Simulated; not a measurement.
Program: an electronic-structure code.

Input file:

```yaml
crystal:
  periodic: [false, false, false]
  atoms:
    - { symbol: B, position_ang: [0.662195, 0.567287, -0.693934] }
    - { symbol: C, position_ang: [-0.545431, 0.130077, 0.20558] }
    - { symbol: O, position_ang: [0.746981, -0.931657, -0.010833] }
    - { symbol: O, position_ang: [-0.638361, 0.50043, 1.495693] }
    - { symbol: H, position_ang: [0.53581, 0.507252, -1.907615] }
    - { symbol: H, position_ang: [1.494949, 1.302354, -0.199721] }
    - { symbol: H, position_ang: [-1.414963, -0.437982, -0.188153] }
    - { symbol: H, position_ang: [0.468419, -1.567715, -0.700665] }
    - { symbol: H, position_ang: [-1.221099, -0.116246, 1.982549] }
basis:
  gaussian: { orbitals: def2-SVP }
hamiltonian:
  xc: revpbe
  dispersion: d4
neb:
  order_check: false
  images: 7
  f_tol: 0.05
  max_iterations: 8
  final_atoms:
    - { symbol: H, position_ang: [-0.14428651, 0.38705348, 1.53228643] }
    - { symbol: H, position_ang: [-0.04786536, -2.24012105, 0.37704026] }
    - { symbol: H, position_ang: [-1.10487155, -0.77646001, -0.88013064] }
    - { symbol: H, position_ang: [1.4778822, 1.20481989, 0.03924806] }
    - { symbol: H, position_ang: [-0.12217729, 1.77162095, -1.22680378] }
    - { symbol: O, position_ang: [-0.72064924, 0.57413631, 0.76127559] }
    - { symbol: O, position_ang: [0.54595527, -1.48728939, 0.18628235] }
    - { symbol: C, position_ang: [-0.17453122, -0.46995181, -0.36359622] }
    - { symbol: B, position_ang: [0.37904369, 0.98999164, -0.44270106] }
  initial_path: idpp
```

Launched with:

```bash
$ dft run input.yaml --threads 1 --pin off --max-ram 2048MiB --backend cpu --events-out ev --progress --plain --runs-dir out
```

Q: What does the program answer?

A: The input was rejected before any iteration.

```
Error: 8 input errors — fix all and re-run
  1. invalid value for `neb.final_atoms`: atom 0 is H but atom 0 of crystal.atoms is B — the final endpoint must list the same atoms in the same order
  2. invalid value for `neb.final_atoms`: atom 1 is H but atom 1 of crystal.atoms is C — the final endpoint must list the same atoms in the same order
  3. invalid value for `neb.final_atoms`: atom 2 is H but atom 2 of crystal.atoms is O — the final endpoint must list the same atoms in the same order
  4. invalid value for `neb.final_atoms`: atom 3 is H but atom 3 of crystal.atoms is O — the final endpoint must list the same atoms in the same order
  5. invalid value for `neb.final_atoms`: atom 5 is O but atom 5 of crystal.atoms is H — the final endpoint must list the same atoms in the same order
  6. invalid value for `neb.final_atoms`: atom 6 is O but atom 6 of crystal.atoms is H — the final endpoint must list the same atoms in the same order
  7. invalid value for `neb.final_atoms`: atom 7 is C but atom 7 of crystal.atoms is H — the final endpoint must list the same atoms in the same order
  8. invalid value for `neb.final_atoms`: atom 8 is B but atom 8 of crystal.atoms is H — the final endpoint must list the same atoms in the same order
```

The revPBE-D4/def2-SVP path search behind this (9 atoms in its input) lasted 0.05 s of wall time on one thread of Intel Xeon at 2.5 GHz (Skylake/Cascade Lake). The host was shared, and the program was a development build.
